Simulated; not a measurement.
Program: an electronic-structure code. Geometries: PBE0-D4/def2-TZVP. ΔE: electronic, gas phase. CCSD(T)/CBS is the MP2 limit (def2-TZVPP, def2-QZVPP) plus CCSD(T) − MP2 in def2-TZVPP, frozen cores. This one scheme is used for every species. Each species was taken in one conformer, which may not be the lowest.

`CBC[SiH2]O` + `NC=O` → `O=CN[SiH2]O` + `CBC`  (ligand exchange at the Si–C bond)

`CBC[SiH2]O`:

```xyz
14

C     0.204   -0.064    2.222
B     0.436    0.804    0.947
C     0.811    0.207   -0.428
Si   -0.721   -0.211   -1.412
O    -0.188   -0.844   -2.840
H    -0.781    0.147    2.656
H     0.918    0.246    2.998
H     0.303   -1.142    2.078
H     0.274    1.993    1.037
H     1.348   -0.746   -0.356
H     1.363    0.899   -1.073
H    -1.564   -1.200   -0.683
H    -1.554    0.999   -1.657
H    -0.850   -1.088   -3.488
```

`NC=O`:

Z-matrix (Å, degrees):
```
N
C 1 1.351
H 1 1.003 2 121.3
H 1 1.006 2 119.3 3 -180.0
O 2 1.206 1 125.0 3 180.0
H 2 1.107 1 112.3 3 -0.0
```

`O=CN[SiH2]O`:

```xyz
10

O     0.468   -1.506    1.011
C     0.947   -1.212   -0.067
N     0.500   -0.164   -0.795
Si   -0.841    0.773   -0.136
O    -0.498    1.346    1.353
H     1.778   -1.783   -0.516
H     0.981    0.047   -1.655
H    -0.991    1.932   -1.043
H    -2.044   -0.089   -0.145
H    -0.298    0.655    1.992
```

`CBC`:

Cartesian coordinates in Å:
```
C 0.936 1.016 -0.006
B 0.313 -0.384 -0.283
C -1.120 -0.791 0.171
H 0.862 1.565 -0.959
H 2.005 0.984 0.220
H 0.415 1.614 0.745
H 0.975 -1.196 -0.878
H -1.641 -1.438 -0.540
H -1.768 0.040 0.459
H -0.978 -1.411 1.071
```

```
      species  MP2/def2-QZVPP energy (Eh)
 `CBC[SiH2]O`                  -470.49720
       `NC=O`                  -169.66384
`O=CN[SiH2]O`                  -535.15180
        `CBC`                  -105.03141
```

Q: Work out ΔE.

A: ΔE = (-535.15180) + (-105.03141) − (-470.49720) − (-169.66384) = -0.02217 Eh = -58.2 kJ/mol. CCSD(T)/CBS gives -58.7 kJ/mol.

Largest T1 diagnostic among the species: 0.016.

In def2-TZVPP, CCSD(T) changes the Hartree–Fock value by +7.2 kJ/mol (the triples alone add +0.6 kJ/mol) and MP2 changes it by +8.0 kJ/mol.

Wall times of runs on species here (6 to 14 atoms): PBE0-D4/def2-TZVPP single point (4 runs), 0.3 to 4.8 s each; MP2/def2-QZVPP single point (3 runs), 23 to 33 s each; PBE0-D4/def2-TZVP relaxation (4 runs), 1.9 s to 2.4 min each; PBE0-D4/def2-TZVP vibrational analysis (3 runs), 7 s to 3 min each; CCSD(T)/def2-TZVPP single point (4 runs), 1.8 s to 3.8 min each. They ran on 2 to 4 threads of various AMD EPYC and Arm Neoverse processors (where recorded). Some hosts were shared, so the times are rough. The program was a development build.
